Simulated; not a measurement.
## adamantane-like cage (HGe)3(benzylGe)O6 (charge 0, multiplicity 1)

All values below come from CAM-B3LYP-D3(BJ)/def2-SVP // PBE0-D3(BJ)/def2-SVP.

```json
{
 "HOMO": "-8.16 eV",
 "dipole_moment": "1.00 D",
 "LUMO": "0.69 eV",
 "HOMO–LUMO gap": "8.85 eV",
 "total_energy": "-9031.0877 Ha",
 "cost": "very roughly 2.8 core-minutes"
}
```

```xyz
27

Ge    -1.0637     0.5720    -0.3794
Ge    -1.2260    -1.4555    -2.6313
Ge    -3.7008     0.0748    -1.7957
Ge    -2.5444    -2.0447     0.0305
O     -0.2892    -0.2052    -1.7867
O     -2.6058     1.2265    -0.9981
O     -1.5276    -0.7592     0.7149
O     -3.9877    -1.2230    -0.6119
O     -1.6676    -2.6551    -1.3929
O     -2.7532    -0.6714    -3.1046
H     -0.4872    -2.0657    -3.8082
H     -4.9841     0.7178    -2.2891
H     -2.8833    -3.1364     1.0289
C      0.0821     1.8624     0.4746
C      1.3501     1.2000     0.9307
C      1.4293     0.6055     2.1955
C      2.5947    -0.0365     2.6064
C      3.6976    -0.1004     1.7562
C      3.6245     0.4791     0.4905
C      2.4589     1.1210     0.0800
H     -0.4868     2.2935     1.3113
H      0.2696     2.6613    -0.2574
H      0.5632     0.6413     2.8616
H      2.6404    -0.4918     3.5986
H      4.6121    -0.6035     2.0787
H      4.4819     0.4304    -0.1850
H      2.4032     1.5628    -0.9184
```
Charge 0, spin multiplicity 1.
